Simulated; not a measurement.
Task: The mean radii <r> (bohr) of the occupied orbitals of an atom or ion are listed with their occupations. Calculated with a radial shooting solver on a logarithmic mesh with Libxc functionals: Dirac Kohn-Sham, PBE, spin-unpolarised, spherical densities, finite nucleus; Fermi nuclear charge, rms radius of each element as measured or else 0.836 A^(1/3) + 0.57 fm.

| orbital | occ. | <r> |
|---|---|---|
| 1s1/2 | 2 | 0.01433 |
| 2s1/2 | 2 | 0.05925 |
| 2p1/2 | 2 | 0.04814 |
| 2p3/2 | 4 | 0.05786 |
| 3s1/2 | 2 | 0.1503 |
| 3p1/2 | 2 | 0.1409 |
| 3p3/2 | 4 | 0.1568 |
| 3d3/2 | 4 | 0.1347 |
| 3d5/2 | 4 | 0.1394 |

Name the element and its charge. Open shells, if any, fill j = l - 1/2 first.

Result: Z = 89, actinium, charge +63: Ac63+ in [Ar] 3d8. The 1s radius gives Z: for a bare nucleus <r> = (2 gamma + 1)/(2Z) with gamma = sqrt(1 - (Z/c)^2), 0.01416 bohr for Z = 89, and screening makes it slightly larger (0.01433 here). The occupations add up to 26, and the charge is Z minus that.

The run behind this needed 0.07 s of wall time on one thread (processor not recorded).
